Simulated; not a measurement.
Reactions of C₂H₇B₂Cl, SMILES `BCB(C)Cl`.

Computed with an electronic-structure code on PBE0-D4/def2-TZVP structures; ΔE is electronic, products minus reactants. CBS: MP2 limit from def2 TZ/QZ plus the TZ coupled-cluster correction, frozen cores. This one scheme is used for every species. DFT in def2-TZVPP. Triplets are unrestricted, without spin–orbit coupling. For Ga, Se outer-core shells are correlated without core-valence functions, which leaves a few kJ/mol of doubt a bond. Scalar relativity is left out up to krypton. Each species was taken in one conformer, which may not be the lowest. Close contacts that the SMILES don't draw, and that count in the energies: Se···B 2.27 Å in `BC(N)=[Se]`.

| reaction | PBE-D4 (kJ/mol) | HF/CBS(def2) (kJ/mol) | r2SCAN-D4 (kJ/mol) | ωB97X-V (kJ/mol) | CCSD(T)/CBS(def2) (kJ/mol) |
| --- | --- | --- | --- | --- | --- |
| `BCB(C)Cl` + `[SiH3][GaH2]` → `[CH3][GaH][SiH3]` + `BCBCl` | 20 | 21 | 22 | 21 | 15 |
| `BCB(C)Cl` → `BB(C)Cl` + `[CH2]` (triplet) | 520 | 363 | 495 | 526 | 518 |
| `BCB(C)Cl` + `NC(F)=[Se]` → `BC(N)=[Se]` + `CB(Cl)CF` | -9 | 23 | 2 | 8 | 2 |
| `BCB(C)Cl` + `FCS` → `BCSCF` + `CBCl` | 66 | 57 | 68 | 63 | 65 |
| `BCB(C)Cl` + `[SiH3]N[SiH3]` → `CB(Cl)N([SiH3])[SiH3]` + `BC` | -89 | -80 | -89 | -89 | -92 |
| `BCB(C)Cl` → `BCBCl` + `[CH2]` (triplet) | 496 | 335 | 470 | 498 | 488 |
| `BCB(C)Cl` + H–F → `BCB(C)F` + HCl | -47 | -69 | -54 | -55 | -46 |
| `BCB(C)Cl` + `O[SiH]([SiH3])Cl` → `BO[SiH]([SiH3])Cl` + `CB(C)Cl` | -111 | -133 | -116 | -118 | -117 |
| `BCB(C)Cl` + H–F → `CB(Cl)CF` + BH₃ | 124 | 90 | 121 | 110 | 128 |
| `BCB(C)Cl` + `NBCl` → `CB(Cl)Cl` + `BCBN` | 5 | 14 | 7 | 9 | 9 |

Largest T1 diagnostic: 0.018, for `BC(N)=[Se]`.

Wall times of runs on species here (2 to 15 atoms): PBE-D4/def2-TZVPP single point (25 runs), 0.2 to 11 s each on 2 to 4 threads, plus one NVIDIA H100 GPU for one of the runs; PBE0-D4/def2-TZVP vibrational analysis (21 runs), 1.2 s to 5.3 min each on 2 to 4 threads, plus one NVIDIA H100 GPU for one of the runs. They ran on various AMD EPYC, Arm Neoverse and Intel Xeon processors (where recorded). Some hosts and some GPUs were shared with other jobs. The program was a development build.
